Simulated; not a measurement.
At81+, configuration [He] 2s2. Calculated with a radial shooting solver on a logarithmic mesh with Libxc functionals: scalar-relativistic Kohn-Sham, PBEsol, spin-polarised, spherical densities, finite nucleus; Fermi nuclear charge, rms radius 5.5391 fm.

Unscreened Slater integrals over Kohn-Sham orbitals (cm^-1). They are taken over the spin-up orbitals. Empty in this configuration: 2p.

\begin{tabular}{lr}
integral & value \\ \hline
F0(2s,2s) & 3208500 \\
F0(2s,1s) & 4569600 \\
G0(2s,1s) & 496180 \\
F0(2s,2p) & 3345600 \\
G1(2s,2p) & 1917600 \\
F0(1s,1s) & 1.3766e+07 \\
F0(1s,2p) & 4859400 \\
G1(1s,2p) & 961820 \\
F0(2p,2p) & 3571300 \\
F2(2p,2p) & 1691400 \\
\end{tabular}

Timing: the run behind this needed 0.06 s of wall time on one thread (processor not recorded).
